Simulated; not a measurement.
All-electron atom: Cf IV in [Rn] 5f9.

Method: scalar-relativistic Kohn-Sham, BLYP, spin-polarised, spherical densities, point nucleus; open shells are filled with parallel spins first (spin-orbit coupling, left out, can overturn this in heavy ions); computed with a radial shooting solver on a logarithmic mesh with Libxc functionals.

Energy parts (hartree):
| part | energy |
|---|---|
| total | -32945.6271 |
| kinetic | 40020.9463 |
| electron-nucleus | -84476.3980 |
| Hartree | 12040.6482 |
| exchange-correlation | -530.8236 |

Orbitals (lengths in bohr, moments of r in powers of bohr; r(90%) holds 90 % of the orbital's charge):
orbital  occ.  eigenvalue (hartree)  r(90%)
1s up       1             -4993.372  0.0231
1s down     1             -4993.373  0.0231
2s up       1             -957.8017  0.0813
2s down     1             -957.8009  0.0813
2p up       3             -775.3403  0.0809
2p down     3             -775.3395  0.0809
3s up       1             -247.4256   0.197
3s down     1             -247.4010   0.197
3p up       3             -197.5825   0.210
3p down     3             -197.5563   0.210
3d up       5             -158.8487   0.198
3d down     5             -158.8280   0.198
4s up       1             -66.09112   0.412
4s down     1             -66.07515   0.412
4p up       3             -49.87376   0.453
4p down     3             -49.86057   0.453
4d up       5             -35.13108   0.479
4d down     5             -35.11634   0.479
4f up       7             -20.03471   0.485
4f down     7             -20.01112   0.485
5s up       1             -15.92208   0.830
5s down     1             -15.84648   0.828
5p up       3             -10.76922   0.947
5p down     3             -10.67236   0.946
5d up       5              -5.78027    1.12
5d down     5              -5.66784    1.12
5f up       7              -1.24468    1.77
5f down     2              -1.13740    1.82
6s up       1              -3.15064    1.82
6s down     1              -3.05418    1.83
6p up       3              -1.91242    2.29
6p down     3              -1.84411    2.33
6d up       0              -0.87357    3.49
6d down     0              -0.84402    3.58
7s up       0              -0.89728    4.21
7s down     0              -0.88158    4.27

The highest occupied level is 5f down at -30.950 eV. Summed over all electrons, <r^2> = 49.31 bohr^2, which gives a Langevin (diamagnetic) susceptibility term of -39.1 x 10^-6 cm^3/mol. Spin moment in Bohr magnetons: 5.

The calculation behind this took 0.52 s (wall time) on one thread (processor not recorded).
